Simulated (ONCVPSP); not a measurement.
**Which change was made? (Pu, ONCV)**

ONCVPSP 4.0.1 input, shortened (lines: element, Z, core and valence counts, functional; n l f; lmax; l rc ep ncon nbas qcut; lloc lpopt rc5 dvloc0; l nproj debl; icmod fcfact rcfact), LDA (Perdew-Zunger), scalar-relativistic:

```
  Pu 94.00   12    5        3      upf
    1    0    2.00
    2    0    2.00
    2    1    6.00
    3    0    2.00
    3    1    6.00
    3    2   10.00
    4    0    2.00
    4    1    6.00
    4    2   10.00
    4    3   14.00
    5    0    2.00
    5    1    6.00
    5    2   10.00
    5    3    6.00
    6    0    2.00
    6    1    6.00
    7    0    2.00
    3
    0    2.05    0.00    3    6    6.10
    1    1.90    0.00    4    8    4.10
    2    1.15    0.00    4    9   13.90
    3    1.95    0.00    4    8    9.50
    4    5    0.90    0.00
    0    2    1.00
    1    3    1.40
    2    2    2.80
    3    1    1.10
    0    0.00    0.00
```

In the d channel the program set the typed energies aside and used -3.896, 0.250 Ha.

Cutoffs, loose and tight: the cutoffs (Ha) at which the residual kinetic energy of the hardest occupied pseudo-wave falls to 1 and 0.1 mHa per electron. They do not see the model core or the augmentation charge, which bear on the density cutoff. Test errors are all-electron minus pseudo excitation energies from the reference, over the configurations 5d10 5f6 6s2 6p6 7s1; 5d10 5f6 6s2 6p6 7s0; 5d10 5f5 6s2 6p6 7s0; 5d10 5f6 6s2 6p6 7s0 7p2; variants that change the core or the reference have their own tests. The largest error is taken over the tests solved by every variant that gives reliable tests at all, those not shown here included: 5d10 5f6 6s2 6p6 7s0; 5d10 5f6 6s2 6p6 7s0 7p2; 5d10 5f6 6s2 6p6 7s1.

The base gives: outcome: generated, projector energies reset by the program; cutoff, loose: 46 Ha; cutoff, tight: 56 Ha; bound ghosts: s, p; GHOST(+) flags above zero: s, f; largest test error (meV): -11.

(1) After one change the result is: outcome: generated, projector energies reset by the program; cutoff, loose: 110 Ha; cutoff, tight: 128 Ha; bound ghosts: s, p; GHOST(+) flags above zero: s, f; largest test error (meV): -11. Which change was it?
A. d: qcut 20.9
B. d: qcut 8.9
C. d: qcut 18.9

Answers

(1) C. The others give: d: qcut 20.9 → outcome: failed: ERROR pspot: first pseudo wave function has node, program will stop | d: qcut 8.9 → outcome: generated, projector energies reset by the program; cutoff, loose: 61 Ha; cutoff, tight: 211 Ha; bound ghosts: s, p; GHOST(+) flags above zero: s, f; largest test error (meV): -11.

Cost: 4 timed runs behind this (1 unconverged or failed) lasted 1.7 to 7.6 s of wall time each, on one thread (processor not recorded).
